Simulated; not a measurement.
Born–Oppenheimer molecular dynamics of CH9ClMgN2 (14 atoms, charge 0, multiplicity 1). It starts from a rough guess of a transition structure, not a stationary point.

All numbers below come from an electronic-structure code, UKS B3LYP/STO-3G.

```yaml
ensemble: NVE (velocity Verlet)
time_step: 0.5 fs
steps_asked: 150
starting_velocities_drawn_for: 600 K
seed: 991318
```

Frames 5 fs apart, positions in Å, forces in eV/Å.

Velocities at 10 fs (Å/ps):

```
Mg 7.38 12.90 1.96
C -3.55 5.30 -7.68
Cl 1.62 1.93 2.46
H 20.60 -10.91 4.51
N -3.56 -24.91 8.98
H -17.50 -6.27 13.45
N -8.75 0.83 -7.52
H -8.50 3.59 28.66
H -2.49 -25.56 -9.00
H -2.15 -45.42 -21.57
H -1.56 -9.10 -23.70
H -13.66 3.62 -13.77
H 22.77 -3.05 -28.80
H -19.25 -14.54 -12.46
```

```xyz
14
Properties=species:S:1:pos:R:3:forces:R:3 time_fs=10 energy_less_start_eV=-0.491 T=917
Mg -0.756 -0.523 -1.078 -0.45 1.92 -0.20
C 0.371 -1.824 0.717 -0.38 -0.13 -0.80
Cl -2.123 -1.939 -2.169 1.28 1.26 0.98
H 0.109 1.520 -0.189 -0.21 -0.04 1.01
N -0.402 1.690 -1.307 0.37 -3.77 0.07
H 0.390 -0.614 0.763 0.03 1.06 -0.39
N 0.400 0.918 0.937 1.14 -1.43 -3.17
H -0.611 -2.271 0.835 -0.59 -0.29 0.07
H 0.864 -1.973 1.665 0.40 -0.34 0.73
H 0.929 -2.430 -0.007 0.10 0.31 -0.25
H -0.997 2.505 -1.241 -2.38 0.97 0.63
H 0.156 2.036 -2.102 1.42 -0.40 -0.77
H 1.398 1.177 1.072 0.83 -0.10 0.07
H 0.032 1.148 1.841 -1.56 0.97 1.99
14
Properties=species:S:1:pos:R:3:forces:R:3 time_fs=15 energy_less_start_eV=-0.893 T=1176
Mg -0.722 -0.451 -1.070 -1.09 0.12 -0.60
C 0.350 -1.814 0.674 -0.89 -1.20 1.59
Cl -2.110 -1.925 -2.153 1.47 1.51 1.11
H 0.126 1.489 -0.080 -1.11 0.41 -0.63
N -0.418 1.556 -1.276 -0.82 1.64 -2.15
H 0.338 -0.542 0.762 0.47 -0.42 -0.55
N 0.374 0.913 0.888 0.65 -0.71 2.96
H -0.653 -2.250 0.941 0.51 0.29 -0.81
H 0.883 -2.095 1.633 -0.07 0.83 -0.89
H 0.841 -2.507 -0.052 -0.39 0.87 -0.15
H -1.155 2.386 -1.275 0.68 -2.28 0.24
H 0.158 1.924 -2.122 -0.22 -0.95 0.97
H 1.418 1.114 0.977 -0.60 -0.13 0.94
H -0.124 1.169 1.845 1.41 0.03 -2.04
14
Properties=species:S:1:pos:R:3:forces:R:3 time_fs=20 energy_less_start_eV=-1.091 T=1303
Mg -0.699 -0.379 -1.067 -1.44 -3.58 -0.24
C 0.314 -1.819 0.653 0.00 0.84 -1.48
Cl -2.087 -1.900 -2.130 1.51 1.66 1.13
H -0.029 1.501 -0.065 1.40 -0.68 -0.38
N -0.443 1.432 -1.270 -0.11 0.11 -0.48
H 0.367 -0.545 0.655 -0.30 -1.11 0.41
N 0.362 0.894 0.866 1.52 -0.51 -0.34
H -0.662 -2.198 0.904 -0.92 -0.28 0.13
H 0.932 -2.075 1.494 0.69 -0.01 0.75
H 0.695 -2.435 -0.181 -0.02 0.29 -0.05
H -1.326 1.937 -1.275 -1.02 1.24 -1.24
H 0.195 1.664 -2.044 -0.12 1.12 -0.71
H 1.384 1.038 1.070 -0.21 0.41 0.00
H -0.122 1.253 1.667 -0.99 0.50 2.50
14
Properties=species:S:1:pos:R:3:forces:R:3 time_fs=25 energy_less_start_eV=-0.543 T=950
Mg -0.691 -0.344 -1.066 -1.82 -7.89 0.46
C 0.274 -1.818 0.618 0.14 -2.87 -0.17
Cl -2.055 -1.864 -2.099 1.32 1.46 1.02
H 0.052 1.419 -0.111 0.31 0.39 1.04
N -0.481 1.326 -1.284 -1.43 5.79 -3.46
H 0.345 -0.726 0.617 -0.28 1.99 0.37
N 0.361 0.873 0.861 -0.50 1.33 3.13
H -0.761 -2.170 0.866 1.09 0.12 0.30
H 1.048 -2.032 1.413 -1.14 -0.51 -0.78
H 0.567 -2.318 -0.332 0.16 0.07 0.53
H -1.508 1.639 -1.500 2.03 0.57 -0.15
H 0.164 1.605 -2.069 -0.77 0.55 -0.12
H 1.349 1.046 1.177 0.29 0.07 -0.44
H -0.162 1.336 1.721 0.59 -1.06 -1.72
14
Properties=species:S:1:pos:R:3:forces:R:3 time_fs=30 energy_less_start_eV=-0.976 T=1228
Mg -0.699 -0.382 -1.062 -0.91 -5.76 0.31
C 0.236 -1.847 0.576 -0.18 2.30 -1.39
Cl -2.013 -1.819 -2.062 0.52 0.59 0.46
H 0.199 1.412 -0.006 -1.27 0.71 -0.97
N -0.533 1.308 -1.346 0.84 4.95 -2.73
H 0.260 -0.652 0.676 0.17 -1.14 0.21
N 0.365 0.864 0.895 2.42 -0.06 0.90
H -0.730 -2.165 0.909 -0.73 -0.98 0.27
H 1.013 -2.116 1.250 0.89 -0.82 0.82
H 0.477 -2.209 -0.437 -0.02 -0.52 0.23
H -1.443 1.508 -1.809 -1.35 0.73 0.53
H 0.026 1.689 -2.152 0.91 -0.34 0.27
H 1.360 1.071 1.200 -0.40 -0.24 0.05
H -0.206 1.296 1.625 -0.88 0.58 1.03
14
Properties=species:S:1:pos:R:3:forces:R:3 time_fs=35 energy_less_start_eV=-1.397 T=1499
Mg -0.715 -0.472 -1.054 1.03 1.17 0.47
C 0.196 -1.853 0.524 0.26 -2.34 1.94
Cl -1.969 -1.771 -2.021 -1.19 -1.20 -0.84
H 0.107 1.498 -0.003 0.07 -1.22 0.46
N -0.581 1.368 -1.454 -0.72 0.48 -0.52
H 0.214 -0.715 0.773 0.51 0.09 -0.29
N 0.389 0.863 0.943 -2.54 1.63 -1.16
H -0.740 -2.318 0.964 0.88 0.39 -1.06
H 1.030 -2.326 1.147 -0.91 0.95 -0.91
H 0.399 -2.223 -0.514 -0.27 0.11 0.54
H -1.529 1.543 -1.959 0.84 0.35 1.01
H 0.063 1.717 -2.213 0.34 -0.37 0.06
H 1.365 1.074 1.246 0.16 0.56 0.49
H -0.317 1.304 1.642 1.55 -0.58 -0.18
14
Properties=species:S:1:pos:R:3:forces:R:3 time_fs=40 energy_less_start_eV=-0.603 T=987
Mg -0.721 -0.553 -1.041 2.70 6.15 1.00
C 0.160 -1.889 0.500 0.53 -0.83 -0.33
Cl -1.933 -1.730 -1.987 -3.41 -3.36 -2.56
H 0.013 1.383 0.041 0.47 0.52 -0.61
N -0.629 1.438 -1.566 1.63 -3.21 3.20
H 0.266 -0.781 0.816 -0.17 0.47 -0.29
N 0.390 0.882 0.973 -0.75 -0.23 0.66
H -0.674 -2.445 0.857 -1.58 -0.06 0.63
H 0.974 -2.407 0.940 1.67 -0.39 0.98
H 0.274 -2.233 -0.537 0.22 0.31 -0.49
H -1.563 1.691 -1.958 0.21 0.52 -0.72
H 0.160 1.656 -2.246 -1.11 0.10 -0.23
H 1.343 1.174 1.350 -0.40 0.22 -1.06
H -0.245 1.254 1.735 -0.01 -0.22 -0.19
14
Properties=species:S:1:pos:R:3:forces:R:3 time_fs=45 energy_less_start_eV=-0.072 T=645
Mg -0.702 -0.576 -1.018 2.56 7.21 0.87
C 0.137 -1.953 0.482 1.39 -0.96 -0.02
Cl -1.919 -1.712 -1.969 -4.02 -3.76 -3.04
H 0.006 1.343 -0.007 -0.27 0.61 0.56
N -0.656 1.459 -1.628 0.59 -2.65 2.63
H 0.288 -0.765 0.793 -0.42 -0.96 -0.11
N 0.377 0.896 1.003 -0.38 -0.63 -1.39
H -0.795 -2.508 0.818 1.27 0.94 0.06
H 1.091 -2.468 0.854 -1.55 0.67 -0.09
H 0.203 -2.196 -0.633 0.34 -0.09 1.04
H -1.524 1.914 -2.064 0.61 -0.68 0.56
H 0.083 1.621 -2.356 0.12 0.07 -0.23
H 1.290 1.338 1.264 0.43 0.01 -0.48
H -0.210 1.193 1.821 -0.66 0.22 -0.38
14
Properties=species:S:1:pos:R:3:forces:R:3 time_fs=50 energy_less_start_eV=-0.293 T=789
Mg -0.660 -0.530 -0.988 0.53 5.69 -0.45
C 0.138 -2.025 0.464 0.36 1.57 -0.19
Cl -1.931 -1.718 -1.971 -2.14 -2.18 -1.55
H -0.056 1.434 0.033 -0.24 -0.51 0.64
N -0.665 1.433 -1.645 1.59 -1.01 0.78
H 0.228 -0.933 0.749 0.26 0.37 0.40
N 0.361 0.902 1.010 -1.58 0.77 -2.16
H -0.770 -2.432 0.837 -0.91 -0.92 0.59
H 1.029 -2.459 0.821 1.33 -1.14 1.21
H 0.204 -2.188 -0.602 0.10 -0.80 -0.92
H -1.424 2.047 -2.078 -0.66 -1.01 1.09
H 0.001 1.577 -2.479 0.38 -0.55 0.99
H 1.257 1.482 1.073 -0.43 -0.46 0.94
H -0.300 1.183 1.842 1.41 0.17 -1.37
14
Properties=species:S:1:pos:R:3:forces:R:3 time_fs=55 energy_less_start_eV=-1.056 T=1279
Mg -0.611 -0.429 -0.962 -1.15 2.08 -1.11
C 0.152 -2.088 0.448 0.83 -1.43 1.69
Cl -1.958 -1.739 -1.983 -0.12 -0.36 0.02
H -0.175 1.444 0.171 0.10 0.17 -1.65
N -0.648 1.385 -1.641 0.93 -0.99 2.38
H 0.221 -1.008 0.782 0.43 -0.04 -0.40
N 0.328 0.915 0.974 -0.10 -0.05 -1.77
H -0.795 -2.485 0.918 1.02 0.03 -0.95
H 1.050 -2.589 0.955 -1.33 0.63 -0.78
H 0.226 -2.329 -0.659 -0.18 0.11 1.17
H -1.477 1.970 -1.900 -0.13 -0.52 -0.26
H 0.015 1.449 -2.442 0.08 0.55 -0.38
H 1.176 1.533 1.057 0.45 -0.38 0.19
H -0.246 1.246 1.750 -0.82 0.20 1.85
14
Properties=species:S:1:pos:R:3:forces:R:3 time_fs=60 energy_less_start_eV=-1.024 T=1260
Mg -0.573 -0.309 -0.945 -1.61 -3.87 0.31
C 0.180 -2.166 0.459 -0.07 1.03 0.94
Cl -1.986 -1.762 -1.996 1.10 0.90 0.94
H -0.238 1.469 0.034 1.14 0.31 0.05
N -0.613 1.327 -1.602 -0.23 2.82 0.56
H 0.301 -1.068 0.745 -0.11 -0.65 -0.45
N 0.282 0.933 0.915 -1.97 1.45 1.43
H -0.722 -2.573 0.859 -1.42 -0.03 0.33
H 0.929 -2.668 1.010 1.73 -0.80 0.61
H 0.225 -2.476 -0.572 0.32 0.11 -0.97
H -1.577 1.762 -1.757 1.24 -0.35 -0.77
H 0.020 1.433 -2.438 -0.77 0.87 0.06
H 1.175 1.492 1.080 0.08 -0.53 -0.77
H -0.236 1.298 1.850 0.58 -1.25 -2.27
14
Properties=species:S:1:pos:R:3:forces:R:3 time_fs=65 energy_less_start_eV=-0.813 T=1124
Mg -0.550 -0.227 -0.924 -1.36 -8.14 2.40
C 0.208 -2.251 0.491 0.26 -2.60 0.03
Cl -2.006 -1.780 -2.002 1.60 1.56 1.31
H -0.097 1.558 -0.124 -0.64 -0.06 0.88
N -0.573 1.313 -1.555 0.98 6.53 -2.44
H 0.381 -1.171 0.631 -0.11 0.24 0.47
N 0.216 0.967 0.859 1.67 -0.86 -5.48
H -0.807 -2.617 0.815 1.00 0.82 0.00
H 1.004 -2.811 1.084 -1.02 0.79 -0.77
H 0.284 -2.573 -0.582 0.23 0.37 0.71
H -1.543 1.549 -1.782 -1.30 0.63 -0.01
H -0.100 1.599 -2.438 0.51 0.26 0.03
H 1.204 1.323 0.964 -0.11 -0.60 0.41
H -0.239 1.182 1.713 -1.71 1.06 2.47
```

Of the whole run (75 fs, mean temperature of the second half 1107 K): The conserved energy stayed within 0.28 meV per atom of its start (net change 0.1 meV per atom), so the integration is sound. The kinetic energy rose, since the run started high on the potential surface and went downhill. It ends in pieces (CH4 + ClH5MgN2), so much of that is their flight and rotation, not heat. A run of 0.075 ps of so small a system gives no equilibrium averages. The orbitals were unrestricted but ended closed-shell. Limits of this set-up: minimal basis.

The run took 12 min on 1 thread of Arm Neoverse V1 (shared host), peak memory 0.16 GiB.
